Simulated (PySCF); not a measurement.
C$_{2}$H$_{5}$ (SMILES [CH2-]C), charge -1, singlet, geometry from GFN2-xTB; PySCF with HF/def2-SVP.

This input is right and runs as meant.

PySCF was given this input:
```python
from pyscf import gto, scf

mol = gto.Mole()
mol.atom = '''
    C    -0.010306    0.120392    0.842392
    C     0.007773    0.030426   -0.681039
    H    -0.900603   -0.502183    1.184667
    H     0.877217   -0.494407    1.205306
    H     0.017890   -0.994146   -1.166430
    H    -0.873090    0.539050   -1.106087
    H     0.893784    0.546778   -1.085575
'''
mol.basis = 'def2-svp'
mol.charge = -1
mol.spin = 0
mol.verbose = 4
mol.build()

mf = scf.RHF(mol)
mf.kernel()
```

It converges to -78.45861 Eh.

Edit:
```diff
 mol.atom = '''
-    C    -0.010306    0.120392    0.842392
-    C     0.007773    0.030426   -0.681039
-    H    -0.900603   -0.502183    1.184667
-    H     0.877217   -0.494407    1.205306
-    H     0.017890   -0.994146   -1.166430
-    H    -0.873090    0.539050   -1.106087
-    H     0.893784    0.546778   -1.085575
+C    -0.01030605    0.12039198    0.84239216
+C     0.00777321    0.03042594   -0.68103923
+H    -0.90060325   -0.50218287    1.18466735
+H     0.87721669   -0.49440679    1.20530634
+H     0.01788960   -0.99414568   -1.16642992
+H    -0.87309007    0.53904978   -1.10608662
 '''
```

Question: What does the program do after this edit?

Answer: The line of atom 7 (H) was lost. The program stops before any SCF cycle: `RuntimeError: Electron number 17 and spin 0 are not consistent`.

Edit:
```diff
 mol.charge = -1
-mol.spin = 0
+mol.spin = 1
 mol.build()
```

Question: What does the program do after this edit?

Answer: spin was given the multiplicity 2S+1, but PySCF reads 2S. The program stops before any SCF cycle: `RuntimeError: Electron number 18 and spin 1 are not consistent`.

Edit:
```diff
 mf = scf.RHF(mol)
+mf.max_cycle = 4
 mf.kernel()
```

Question: What does the program do after this edit?

Answer: max_cycle is too small for the SCF. The run doesn't converge: `SCF not converged.`.

Edit:
```diff
 mol.atom = '''
-    C    -0.010306    0.120392    0.842392
-    C     0.007773    0.030426   -0.681039
-    H    -0.900603   -0.502183    1.184667
-    H     0.877217   -0.494407    1.205306
-    H     0.017890   -0.994146   -1.166430
-    H    -0.873090    0.539050   -1.106087
-    H     0.893784    0.546778   -1.085575
+C    -0,01030605    0.12039198    0.84239216
+C     0.00777321    0.03042594   -0.68103923
+H    -0.90060325   -0.50218287    1.18466735
+H     0.87721669   -0.49440679    1.20530634
+H     0.01788960   -0.99414568   -1.16642992
+H    -0.87309007    0.53904978   -1.10608662
+H     0.89378407    0.54677798   -1.08557470
 '''
```

Question: What does the program do after this edit?

Answer: A coordinate of atom 1 has a decimal comma. The run doesn't converge: `SCF not converged.`.
